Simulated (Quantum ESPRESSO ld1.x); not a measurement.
All-electron atom: Np40+ in [Kr] 4d10 4f7. All-electron calculation, Dirac Kohn-Sham, LDA (Slater exchange, Perdew-Zunger correlation), spin-unpolarised, spherical densities, point nucleus; open shells are shared between the two j in proportion to 2j + 1. Program: ld1.x of Quantum ESPRESSO 7.5.

X-ray form factor f0, the Fourier transform of the density (f0(0) = 53):

| sin(theta)/lambda (1/angstrom) | f0 (electrons) |
|---|---|
| 0.05 | 52.938 |
| 0.1 | 52.754 |
| 0.15 | 52.448 |
| 0.2 | 52.025 |
| 0.25 | 51.488 |
| 0.3 | 50.844 |
| 0.4 | 49.257 |
| 0.5 | 47.326 |
| 0.6 | 45.122 |
| 0.8 | 40.202 |
| 1 | 35.093 |
| 1.25 | 29.177 |
| 1.5 | 24.304 |
| 2 | 18.000 |

Run time: the calculation behind this took 1.4 s (wall time) on one thread (processor not recorded).
